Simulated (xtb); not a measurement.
xtb input:

```bash
xtb mol.xyz --gfn 2 --sp --chrg 1 --uhf 1
```
mol.xyz:
```
2

Ca    -0.00000000    -0.00000000    -0.52111138
O      0.00000000     0.00000000     1.30277845
```

Task: What final total energy does it print?

Result: -3.86970 Eh (GFN2-xTB).
